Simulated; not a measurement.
Species: methanedithione, CS2, net charge 0, singlet state. 
Coordinates optimised at B3LYP-D3(BJ)/def2-TZVP:
```xyz
3

S      0.0000     0.0000    -1.5527
C      0.0000     0.0000     0.0000
S      0.0000     0.0000     1.5527
```

Basis-set convergence of Hartree-Fock and CCSD(T) correlation energies (hartree) with the program. Frozen core in correlated methods unless marked; unrestricted references for open shells; no spin-orbit coupling. Non-relativistic.

 The program attaches cautions to coupled-cluster runs of this state: large difference.

| basis | functions | E(HF) | E(corr, CCSD(T)) |
|---|---|---|---|
| cc-pV(D+d)Z | 60 | -832.93554 | -0.43297 |
| cc-pV(T+d)Z | 108 | -832.97161 | -0.54215 |
| cc-pV(Q+d)Z | 183 | [?] | [?] |

Fill in the missing entries.


- cc-pV(Q+d)Z, E(HF): -832.98064
- cc-pV(Q+d)Z, E(corr, CCSD(T)): -0.57716
